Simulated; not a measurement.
Reactions of `C=NCC`.

Computed with an electronic-structure code on PBE0-D4/def2-TZVP structures; ΔE is electronic, products minus reactants. CBS: MP2 limit from def2 TZ/QZ plus the TZ coupled-cluster correction, frozen cores. This one scheme is used for every species, atoms too. Functionals use def2-TZVPP. No spin–orbit coupling; open shells (•) take unrestricted orbitals. Spin–orbit coupling would lower the free atoms: a little for C. Each species was taken in one conformer, which may not be the lowest.

| reaction | PBE0-D4 (kJ/mol) | r2SCAN-D4 (kJ/mol) | CCSD/CBS(def2) (kJ/mol) | CCSD(T)/CBS(def2) (kJ/mol) |
| --- | --- | --- | --- | --- |
| `C=NCC` → `C/C=N/C` | -21 | -21 | -16 | -16 |
| `C=NCC` → `CC(C)=N` | -57 | -58 | -54 | -54 |
| `C=NCC` → `NC1CC1` | 3 | 12 | 17 | 19 |
| `C=NCC` + H₂ → `CC` + `C=N` | -66 | -64 | -72 | -67 |
| `C=NCC` → `C1CNC1` | 27 | 42 | 39 | 41 |
| `C=NCC` → `C=NC` + `[CH2]` (triplet) | 439 | 419 | 432 | 443 |
| `C=NCC` + `SB(Cl)Cl` → `CSB(Cl)Cl` + `C=NC` | 7 | 7 | 11 | 9 |
| `C=NCC` → 3 C• + 7 H• + N• | 4321 | 4292 | 4229 | 4290 |
| `C=NCC` + CH₃NH₂ → `C=NCNC` + CH₄ | 2 | -1 | 5 | 3 |
| `C=NCC` → `C=CCN` | 9 | 12 | 5 | 6 |

Largest T1 diagnostic: 0.012, for `SB(Cl)Cl`.

Wall times of runs on species here (2 to 13 atoms): PBE0-D4/def2-TZVPP single point (16 runs), 0.05 to 7 s each; PBE0-D4/def2-TZVP vibrational analysis (15 runs), 0.15 s to 4.8 min each. They ran on 2 to 4 threads of various AMD EPYC, Arm Neoverse and Intel Xeon processors (where recorded). Some hosts were shared with other jobs. The program was a development build.
